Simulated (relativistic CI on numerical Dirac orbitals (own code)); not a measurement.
**Electric-dipole transitions in Rn47+**

Computed by Dirac-Coulomb-Breit CI, orbitals from a KLI potential per configuration, model QED (radiative potential, 1s self-energy scaled to tabulated hydrogen-like ionisation energies), unscaled Slater integrals (own radial code, finite nucleus).

CI space (outside the closed core [Ar] 3d10): 4s2 4p6 4d3, 4s2 4p6 4d2 4f, 4s2 4p5 4d4, 4s 4p6 4d4, 4s 4p6 4d3 4f, 4s2 4p6 4d2 5s, 4s2 4p6 4d 4f 5s, 4s2 4p6 4d2 5p, 4s2 4p6 4d2 5d, 4s2 4p5 4d3 5s, 4s2 4p6 4d 4f2, 4s2 4p6 4f3, 4s 4p6 4d 4f3, 4s2 4p6 4f2 5s, 4s2 4p6 4f2 5p, 4s2 4p6 4d 5s2, 4s2 4p6 4f 5s2, 4s 4p6 4d 4f 5s2, 4s2 4p6 5s2 5p. Double excitations out of closed p, d and f shells are left out; levels of such configurations are missing from the list, as are those of other unlisted configurations, and high levels can miss mixing partners. These lack a partner that the ground configuration has and come out too high: 4s2 4p6 4d2 5d, 4s2 4p5 4d3 5s.

```
λ vac (Å)                     Lower                          Upper   A (s⁻¹)        gf  Branching (%)
   38.645    4s2 4p6 4d3 4F_3/2 [1]   4s2 4p6 4d2 4f 2F°_5/2 [100]  4.37e+12  5.87e+00           97.5
   38.668    4s2 4p6 4d3 4F_5/2 [2]   4s2 4p6 4d2 4f 4F°_5/2 [164]  6.95e+11  9.35e-01           33.7
   38.683    4s2 4p6 4d3 4F_5/2 [2]   4s2 4p6 4d2 4f 4D°_7/2 [162]  1.25e+12  2.25e+00           36.1
   38.871    4s2 4p6 4d3 2G_7/2 [4]   4s2 4p6 4d2 4f 2H°_9/2 [171]  2.79e+12  6.31e+00           69.2
   38.896    4s2 4p6 4d3 2H_9/2 [6]   4s2 4p6 4d2 4f 2H°_9/2 [171]  8.39e+11  1.90e+00           20.8
   38.899    4s2 4p6 4d3 4F_5/2 [2]   4s2 4p6 4d2 4f 4G°_5/2 [161]  2.06e+12  2.80e+00           56.7
   38.908    4s2 4p6 4d3 4F_5/2 [2]   4s2 4p6 4d2 4f 4G°_7/2 [160]  8.63e+11  1.57e+00           34.6
   38.946    4s2 4p6 4d3 4P_1/2 [5]   4s2 4p6 4d2 4f 2P°_1/2 [169]  2.65e+12  1.21e+00           73.7
   39.009    4s2 4p6 4d3 4P_3/2 [3]   4s2 4p6 4d2 4f 4D°_3/2 [163]  2.25e+12  2.05e+00           58.9
   39.062    4s2 4p6 4d3 4F_3/2 [1]    4s2 4p6 4d2 4f 2D°_3/2 [93]  2.97e+12  2.72e+00           93.2
   39.114    4s2 4p6 4d3 2H_9/2 [6]  4s2 4p6 4d2 4f 2I°_11/2 [167]  3.13e+12  8.62e+00           89.6
   39.242    4s2 4p6 4d3 4P_3/2 [3]   4s2 4p6 4d2 4f 4G°_5/2 [161]  1.19e+12  1.65e+00           32.9
   39.338    4s2 4p6 4d3 2H_9/2 [6]  4s2 4p6 4d2 4f 2H°_11/2 [166]  9.48e+11  2.64e+00           48.3
   39.345    4s2 4p6 4d3 4P_1/2 [5]   4s2 4p6 4d2 4f 4D°_3/2 [163]  1.10e+12  1.02e+00           28.8
   39.355    4s2 4p6 4d3 2G_7/2 [4]   4s2 4p6 4d2 4f 4D°_7/2 [162]  1.24e+12  2.30e+00           35.6
   39.506    4s2 4p6 4d3 2D_5/2 [7]   4s2 4p6 4d2 4f 2F°_7/2 [178]  8.50e+11  1.59e+00           40.3
   39.588    4s2 4p6 4d3 2G_7/2 [4]   4s2 4p6 4d2 4f 4G°_7/2 [160]  7.82e+11  1.47e+00           31.4
   39.603    4s2 4p6 4d3 4F_7/2 [8]   4s2 4p6 4d2 4f 2D°_5/2 [199]  7.96e+11  1.12e+00           25.4
   39.615    4s2 4p6 4d3 2G_7/2 [4]   4s2 4p6 4d2 4f 4G°_9/2 [159]  5.61e+11  1.32e+00           33.2
   39.771    4s2 4p6 4d3 4F_7/2 [8]   4s2 4p6 4d2 4f 2F°_7/2 [197]  1.53e+12  2.90e+00           45.4
   39.824    4s2 4p6 4d3 4F_3/2 [1]    4s2 4p6 4d2 4f 4D°_3/2 [87]  7.64e+11  7.26e-01           46.6
   39.861    4s2 4p6 4d3 2D_5/2 [7]   4s2 4p6 4d2 4f 2D°_3/2 [175]  2.07e+12  1.97e+00           68.0
   39.968    4s2 4p6 4d3 2D_5/2 [7]   4s2 4p6 4d2 4f 2F°_7/2 [174]  1.12e+12  2.15e+00           42.9
   40.013    4s2 4p6 4d3 4F_7/2 [8]   4s2 4p6 4d2 4f 4G°_9/2 [195]  1.63e+12  3.90e+00           47.1
   40.061    4s2 4p6 4d3 2D_5/2 [7]   4s2 4p6 4d2 4f 2F°_5/2 [173]  1.87e+12  2.70e+00           63.2
   40.273    4s2 4p6 4d3 4F_9/2 [9]  4s2 4p6 4d2 4f 4G°_11/2 [196]  1.87e+12  5.45e+00           59.7
   40.369    4s2 4p6 4d3 4F_9/2 [9]   4s2 4p6 4d2 4f 4G°_9/2 [195]  1.59e+12  3.89e+00           46.1
   40.439   4s2 4p6 4d3 4P_5/2 [12]   4s2 4p6 4d2 4f 2D°_5/2 [199]  1.57e+12  2.31e+00           50.0
   40.534  4s2 4p6 4d3 2H_11/2 [13]  4s2 4p6 4d2 4f 2I°_13/2 [200]  2.73e+12  9.40e+00          100.0
   40.854    4s2 4p6 4d3 2D_5/2 [7]   4s2 4p6 4d2 4f 4D°_7/2 [162]  5.39e+11  1.08e+00           15.5
   40.949  4s2 4p6 4d3 2H_11/2 [13]  4s2 4p6 4d2 4f 4G°_11/2 [196]  1.19e+12  3.58e+00           37.9
   41.003    4s2 4p6 4d3 4F_5/2 [2]      4s2 4p5 4d4 2F°_7/2 [131]  6.12e+11  1.23e+00           44.6
   41.109    4s2 4p6 4d3 4F_5/2 [2]   4s2 4p6 4d2 4f 2P°_3/2 [129]  9.95e+11  1.01e+00           53.0
   41.425    4s2 4p6 4d3 4P_3/2 [3]   4s2 4p6 4d2 4f 2F°_5/2 [130]  5.57e+11  8.60e-01           35.7
   41.504    4s2 4p6 4d3 4P_3/2 [3]   4s2 4p6 4d2 4f 4P°_1/2 [128]  1.62e+12  8.39e-01           82.0
   41.652    4s2 4p6 4d3 2G_7/2 [4]   4s2 4p6 4d2 4f 2G°_9/2 [133]  4.20e+11  1.09e+00           25.2
   41.680    4s2 4p6 4d3 2H_9/2 [6]   4s2 4p6 4d2 4f 2G°_9/2 [133]  1.22e+12  3.18e+00           73.2
   41.801    4s2 4p6 4d3 2G_7/2 [4]   4s2 4p6 4d2 4f 2F°_5/2 [130]  6.73e+11  1.06e+00           43.1
   43.820   4s2 4p6 4d3 4P_5/2 [12]   4s2 4p6 4d2 4f 2F°_7/2 [178]  6.12e+11  1.41e+00           29.0
   43.863  4s2 4p6 4d3 2H_11/2 [13]      4s2 4p5 4d4 2G°_9/2 [181]  7.51e+11  2.17e+00           69.9
   44.008    4s2 4p6 4d3 4F_7/2 [8]      4s2 4p5 4d4 2F°_7/2 [168]  7.62e+11  1.77e+00           46.7
   44.185  4s2 4p6 4d3 2H_11/2 [13]      4s2 4p5 4d4 2G°_9/2 [177]  8.01e+11  2.35e+00           71.7
   45.485    4s2 4p6 4d3 2H_9/2 [6]       4s2 4p5 4d4 2F°_7/2 [89]  7.59e+11  1.88e+00           67.8
   45.652  4s2 4p6 4d3 2H_11/2 [13]  4s2 4p6 4d2 4f 2H°_11/2 [166]  7.39e+11  2.77e+00           37.7
   46.655  4s2 4p6 4d3 2H_11/2 [13]  4s2 4p6 4d2 4f 2K°_13/2 [154]  3.22e+11  1.47e+00          100.0
```

Terms are leading LS components. Brackets give the number of a level in order of energy, since labels repeat. The list gives strong lines, with weight on those to low levels, without lines whose two gauges differ by over a factor of 2.5, among the lowest 200 of 2172 levels, so that lines to higher ones, which can be the strongest, are missing. Levels whose partners in the same complex of configurations lie outside the list can be far off, and so can their lines. Rates are taken at the computed energies, electric ones in the length gauge.

At this charge energies of transitions that change n are usually good to better than 1 %, and those within a shell (Δn = 0) to a few per cent.

LS names give the leading component of a level, which can be under half, so a name can repeat, a term be missing and a line seem to break the LS rules.

The run behind this took 1.4 s (wall time) on one thread of Arm Neoverse V2. The host was shared with other jobs, which can slow a run.
